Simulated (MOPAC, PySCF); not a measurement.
C5H5NO, SMILES `O=C1C=CN=CC1`, neutral singlet in the gas phase. 

Cartesian coordinates (Å):
```xyz
12

O     -0.7228     2.3032    -0.3974
C     -0.2970     1.1826    -0.1937
C      1.1211     0.8820     0.0457
C      1.5310    -0.3901     0.2667
N      0.7018    -1.5206     0.2942
C     -0.5516    -1.3495     0.0948
C     -1.2199    -0.0335    -0.1684
H      1.8228     1.7186     0.0379
H      2.5892    -0.6072     0.4443
H     -1.1946    -2.2428     0.1183
H     -2.0113     0.1383     0.5849
H     -1.7689    -0.0811    -1.1274
```
Charge 0, multiplicity 1.

All levels are single points at this geometry (B3LYP-D3(BJ)/def2-SVP); Pople sets use spherical d functions. Orbital energies aren't observables, and empty levels follow the basis.

```csv
level,HOMO (eV),LUMO (eV),gap (eV),dipole (D),"vertical IE, Delta-SCF (eV)"
PBE-D3(BJ)/def2-TZVP in PySCF,-5.81,-3.39,2.42,1.80,–
TPSSh-D3(BJ)/def2-TZVP in PySCF,-6.54,-2.89,3.64,1.89,9.22
B3LYP/6-311+G** in PySCF,-7.29,-2.76,4.53,1.99,–
B3LYP/6-31G* in PySCF,-6.82,-2.31,4.50,1.76,9.43
BP86/6-31G* in PySCF,-5.54,-3.14,2.40,1.64,–
PBE/6-31G* in PySCF,-5.41,-3.04,2.38,1.62,–
SVWN5/6-31G* in PySCF,-5.54,-3.24,2.30,1.65,–
HF/3-21G in PySCF,-9.67,1.55,11.22,1.92,–
HF/6-31G* in PySCF,-9.65,1.63,11.27,2.31,–
HF/STO-3G in PySCF,-7.66,4.75,12.41,0.69,–
AM1 in MOPAC,-10.20,-0.84,9.35,1.61,–
PM3 in MOPAC,-10.22,-1.00,9.22,1.46,–
PM7 in MOPAC,-10.46,-1.18,9.27,1.85,–
```
